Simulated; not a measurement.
Reaction (cleavage of the B–Si bond): `CB(O)[SiH3]` + CH₃NH₂ → `CNB(C)O` + SiH₄

Calculated with an electronic-structure code (gas phase, PBE0-D4/def2-TZVP geometries, no zero-point term in ΔE). CCSD(T)/CBS adds triple-zeta CCSD(T) − MP2 to the extrapolated MP2 energy (def2 sets, frozen cores). This one scheme is used for every species. Each species was taken in one conformer, which may not be the lowest.

```csv
species,CCSD/def2-TZVPP energy (Eh)
`CB(O)[SiH3]`,-431.23209
CH₃NH₂,-95.68504
`CNB(C)O`,-235.53746
SiH₄,-291.43180
```

(1) Work out ΔE.

Largest T1 diagnostic among the species: 0.013.

Answers

(1) ΔE = (-235.53746) + (-291.43180) − (-431.23209) − (-95.68504) = -0.05213 Eh = -1.42 eV. CCSD(T)/CBS gives -1.39 eV.

In def2-TZVPP, CCSD(T) changes the Hartree–Fock value by +0.10 eV (the triples alone add +0.01 eV) and MP2 changes it by +0.04 eV. From PBE to PBE0 (25 % exact exchange), in def2-TZVPP and without D4, ΔE moves by −0.06 eV.

Wall-clock times of runs on species here: CCSD(T)/def2-TZVPP single point (4 runs), 1 s to 4.9 min each. They ran on 2 to 4 threads of Intel Xeon Platinum 8259CL or Intel Xeon Platinum 8375C (where recorded). Some shared hosts; development build.
